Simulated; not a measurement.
C₄H₁₂I₂NiS₂⁻, that is trans-NiI2(SMe2)2 with one electron more, relaxed as a doublet with UKS PBE-D4/def2-SVP, starting from the PBE-D4/def2-SVP geometry of the neutral singlet. Force threshold 0.03 eV/Å.

In the def2 sets I takes a core potential; there is no spin–orbit coupling. The highest occupied level of the relaxed charge -1 doublet lies above zero (up to 0.64 eV). It is a level of β spin, whose loss leaves a triplet; that state wasn't run at this geometry and level. The electron is either unbound and held by the finite basis, or the level is raised by self-interaction error. The relaxation made no stability test and no search for a lower SCF solution. No other spin state of charge -1 was run. The name describes the singlet; other states may take another shape.

Start:

```xyz
21

Ni    0.048    0.021   -0.090
I     0.824   -2.272    0.627
S     1.274    1.127    1.392
C     2.831    1.315    0.461
C     1.910    0.168    2.811
H     3.216    0.320    0.168
H     3.566    1.853    1.093
H     2.589    1.915   -0.435
H     2.463   -0.732    2.486
H     2.546    0.854    3.405
H     1.032   -0.142    3.409
I    -0.580    2.314   -0.930
S    -1.263   -1.091   -1.494
C    -2.110   -0.126   -2.794
C    -2.692   -1.371   -0.394
H    -2.651    0.743   -2.377
H    -2.792   -0.824   -3.319
H    -1.329    0.234   -3.489
H    -3.074   -0.403   -0.018
H    -3.480   -1.910   -0.957
H    -2.328   -1.994    0.444
```

(1) Estimate the energy that the relaxation releases and the steps that it takes.

(2) Does the start keep its bonding?

(3) Predict the relaxed structure.

Answers

(1) 12.4 kcal/mol, in 24 steps; 56 s on 2 threads of AMD EPYC 7R13 on a shared host and a share (18 GiB) of an NVIDIA H100 80GB HBM3. The force fell under the threshold at step 23, but the optimiser went on. No frequencies were taken in this run, so the end may be a saddle point.

(2) By distances, no bond broke or formed. The bond that changes most is Ni1–I2, from 2.52 to 2.70 Å (atoms count from 1).

(3) 
| atom | x (Å) | y (Å) | z (Å) |
| --- | --- | --- | --- |
| Ni1 | 0.5248 | -0.0858 | -0.8338 |
| I2 | 1.5774 | -2.4043 | 0.0511 |
| S3 | 1.1649 | 1.2577 | 0.7670 |
| C4 | 2.9983 | 1.2205 | 0.6987 |
| C5 | 0.9703 | 0.4663 | 2.4097 |
| H6 | 3.3398 | 0.1667 | 0.7609 |
| H7 | 3.4480 | 1.8406 | 1.5037 |
| H8 | 3.2576 | 1.6332 | -0.2952 |
| H9 | 1.3620 | -0.5715 | 2.3634 |
| H10 | 1.4797 | 1.0594 | 3.1990 |
| H11 | -0.1167 | 0.4315 | 2.6160 |
| I12 | 0.9973 | 1.7164 | -2.7360 |
| S13 | -1.2759 | -0.9978 | -1.6861 |
| C14 | -2.4845 | 0.3324 | -2.0234 |
| C15 | -2.1710 | -1.8439 | -0.3324 |
| H16 | -2.7002 | 0.8994 | -1.0950 |
| H17 | -3.4214 | -0.0779 | -2.4563 |
| H18 | -1.9818 | 1.0106 | -2.7415 |
| H19 | -2.4101 | -1.1231 | 0.4759 |
| H20 | -3.0976 | -2.3316 | -0.7040 |
| H21 | -1.4608 | -2.5990 | 0.0582 |
Bond lengths: 4 × C–S 1.83 to 1.84 Å; 2 × Ni–S 2.19 Å; 2 × I–Ni 2.66 to 2.70 Å; 12 × C–H 1.11 Å.
